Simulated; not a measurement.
Results of a calculation; reference values are marked as such.
All-electron atom: Am III in [Rn] 5f7. Level of theory: non-relativistic Kohn-Sham, PBE, spin-polarised, spherical densities, point nucleus; open shells are filled with parallel spins first (spin-orbit coupling, left out, can overturn this in heavy ions); relativity is left out, which matters for an element this heavy (a radial shooting solver on a logarithmic mesh with Libxc functionals).

Normalised radial functions P(r) = r R(r), r in bohr:

r,5d up,5f down
0.002009,0.0001,0.0000
0.002701,0.0002,0.0000
0.003632,0.0006,0.0000
0.004883,0.0013,0.0000
0.006564,0.0030,0.0000
0.008826,0.0067,0.0001
0.01187,0.0149,0.0002
0.01595,0.0319,0.0007
0.02145,0.0652,0.0021
0.02884,0.1258,0.0059
0.03877,0.2239,0.0155
0.05213,0.3562,0.0383
0.07008,0.4810,0.0865
0.09422,0.4977,0.1749
0.1267,0.2788,0.3069
0.1703,-0.1919,0.4461
0.229,-0.6508,0.4977
0.3079,-0.6378,0.3436
0.4139,0.0324,-0.0508
0.5565,0.9105,-0.5495
0.7482,1.2943,-0.9039
1.006,1.0045,-0.9551
1.352,0.4866,-0.7717
1.818,0.1467,-0.5132
2.445,0.0255,-0.2818
3.287,0.0022,-0.1248
4.419,0.0001,-0.0416
5.941,0.0000,-0.0090

5d up: eigenvalue -129.71 eV, 2 radial nodes at r = 0.153, 0.409 bohr, <r> = 0.826 bohr, 90 % of the charge inside 1.20 bohr. 5f down (empty): eigenvalue -18.979 eV, 1 radial node at r = 0.401 bohr, <r> = 1.23 bohr, 90 % of the charge inside 1.98 bohr.

Cost: the run behind this took 0.34 s on one thread (processor not recorded).
